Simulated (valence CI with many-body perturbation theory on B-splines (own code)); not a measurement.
Values are calculated unless marked as measured or tabulated.
# Run record, Ts⁴⁺

Level of theory: valence CI with perturbative core correlation (CI+MBPT): three valence electrons over a frozen Dirac-Fock core [Rn] 5f14 6d10, radial functions for each j: 6 s, 6 p, 5 d, 3 f, 1 g, with the one-electron correlation potential Σ1 (screened to all orders), the two-electron term Σ2, the three-electron term Σ3, Breit, model QED; selected single and double excitations, second order for the rest, scaled by the run's own slope (own B-spline code, finite nucleus).

Command, and the settings that its task file holds:

```sh
python run_cv.py task.json out
```

```
atom Ts  Z=117  mass_number=294  rms_radius_fm=6.1289
core [Rn] 5f14 6d10
valence 7s2 7p1
avg = 1
basis = S
breit = 1
cap = 10000
capref = 1200
cscale = 1
de = 0.0
dress = 0
ecut = 2.72
eps = 2e-08
extrap = 1
h = 0.27
hh = 1
l2 = 3
lcore = 6
maxit = 60
n2 = 5
natural = 1
nlev = 20
nno = [3, 3, 3, 2, 1]
nroot = 26
nsp = [3, 3, 2, 1, 0]
pt2 = 1
qed = 1
rpa = 1
s1 = 1
s2 = 1
s3 = 1
screen = 1
tol = 2e-05
whole = 1
```

It took 43 s on 1 thread of Arm Neoverse V1, with other jobs on the host.

Log. The first blocks belong to the next ion, which gives the ionisation energy. Fields: 2J, parity (1 odd), roots, reference size, generating configurations, candidates as configurations/state functions, variational space P, stored matrix elements, Davidson steps; e2 is the range of second-order energies in hartree. The first line gives the box (bohr), its intervals, the orbitals and the steps of their self-consistent field. Window is the range of levels sought, series limit the energy at which the first omitted orbital would enter, core excitation an estimate of the first excitation out of the core, left out the lowest levels not solved, and shifts from estimates the range by which levels moved from their first estimate, all in cm⁻¹.

```
rmax 15.8 intervals 62 orbitals 36 references ['7s2 7p', '7s2 7d'] scf 6 t 1.2
2J=0 par=0 roots 2 ref 15 generators 5 cand 92/92 P 107/107 nnz 0 it 0
   second order: generators 26 cand 0/0 e2 -0.00000 -0.00000
reference levels 99, estimated 3, window 106875 1/cm; series limit 299986, core excitation 155175
2J=1 par=1 roots 1 ref 11 generators 2 cand 393/537 P 332/483 nnz 0 it 0
2J=1 par=1 roots 1 ref 11 generators 3 cand 592/862 P 451/669 nnz 0 it 0
   second order: generators 22 cand 2557/3741 e2 -0.00001 -0.00001
2J=3 par=1 roots 1 ref 16 generators 2 cand 502/889 P 436/814 nnz 0 it 0
2J=3 par=1 roots 1 ref 16 generators 7 cand 1190/2572 P 679/1324 nnz 0 it 5
   second order: generators 29 cand 2935/6220 e2 -0.00002 -0.00002
2J=1 par=0 roots 1 ref 12 generators 3 cand 361/514 P 418/591 nnz 0 it 0
2J=1 par=0 roots 1 ref 12 generators 10 cand 1267/1929 P 614/889 nnz 0 it 0
   second order: generators 23 cand 2211/3279 e2 -0.00001 -0.00001
left out: unestimated 183883, estimated none, shifts from estimates 0 to 5
operators 12.4
```

The Davidson iterations converged. The settings are bad on purpose, so the numbers may not be properties of the ion.

No measured spectrum was set against this ion. As an estimate, levels hold to about 250 cm⁻¹ or 0.2 % of their energy and the worst to 1 %, as in measured heavy ions of charge 2 to 7. The start configuration was taken from a lighter ion of the sequence.

| Quantity | Value |
| --- | --- |
| Valence energy | -8.076809 hartree |
| Ionisation energy | 52.617 eV |
| Reference configurations for the orbitals | 7s2 7p, 7s2 7d |
| Radial orbitals | 36 |
| Box radius | 15.75 bohr |
| Largest variational space | 1324 |
| Lowest levels | (7s^2 7p1/2) J=1/2 0.0, (7s^2 7p3/2) J=3/2 92854, (7s 7p1/2^2) J=1/2 106880 cm⁻¹ |

Levels are named by their leading jj configuration (3d3/2^4 stands for four electrons in 3d with j = 3/2), which in mixed levels can hold well under half, so a name can repeat and another be missing.
